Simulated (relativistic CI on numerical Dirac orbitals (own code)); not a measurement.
## Sensitivity of the levels of Lv70+ to α and to the nuclear radius

These numbers are calculated, not measured: Dirac-Coulomb-Breit CI, separate exchange-only KLI orbitals for each configuration, derivatives by finite differences, unscaled Slater integrals, QED left out (own radial code, finite nucleus).

Configurations in the expansion (outside the closed core [Ar] 3d10): 4s2.4p6.4d10, 4s2.4p6.4d9.4f, 4s2.4p5.4d10.4f, 4s2.4p6.4d9.5s, 4s.4p6.4d10.4f, 4s2.4p6.4d9.5p. Double excitations out of closed p, d and f shells are left out; levels of such configurations are missing from the list, as are those of other unlisted configurations, and high levels can miss mixing partners.

With x = (α/α₀)² − 1 an excitation energy changes as ω = ω₀ + qx; K = 2q/ω₀ is the relative enhancement. Terms are leading LS components, so labels can repeat. The field-shift factor is F = δν/δ⟨r²⟩ for the transition from the lowest level.

Lowest level 4s2.4p6.4d10 1S_0.

| Level | ω₀ (cm⁻¹) | q (cm⁻¹) | K | F (GHz/fm²) |
| --- | --- | --- | --- | --- |
| 4s2.4p6.4d9.4f 3P°_0 | 3194851 | 23240 | 0.0145 | 811 |
| 4s2.4p6.4d9.4f 3P°_1 | 3256236 | 31550 | 0.0194 | 820 |
| 4s2.4p6.4d9.4f 3H°_5 | 3298596 | 12980 | 0.00787 | 818 |
| 4s2.4p6.4d9.4f 3D°_2 | 3317748 | 21510 | 0.013 | 820 |
| 4s2.4p6.4d9.4f 3F°_3 | 3358934 | 19420 | 0.0116 | 821 |
| 4s2.4p6.4d9.4f 3G°_4 | 3366333 | 16830 | 0.01 | 825 |
| 4s2.4p6.4d9.4f 3H°_6 | 3726081 | 436000 | 0.234 | 1030 |
| 4s2.4p6.4d9.4f 1D°_2 | 3745626 | 443400 | 0.237 | 1030 |
| 4s2.4p6.4d9.4f 3F°_4 | 3807253 | 441000 | 0.232 | 1030 |
| 4s2.4p6.4d9.4f 3G°_5 | 3833183 | 439500 | 0.229 | 1040 |
| 4s2.4p6.4d9.4f 3D°_3 | 3843487 | 441900 | 0.23 | 1040 |
| 4s2.4p6.4d9.4f 3D°_1 | 4023632 | 555600 | 0.276 | 1090 |
| 4s2.4p6.4d9.4f 3H°_4 | 4719764 | 1.518e+06 | 0.643 | 1430 |

At this charge energies of transitions that change n are usually good to better than 1 %, and those within a shell (Δn = 0) to a few per cent.
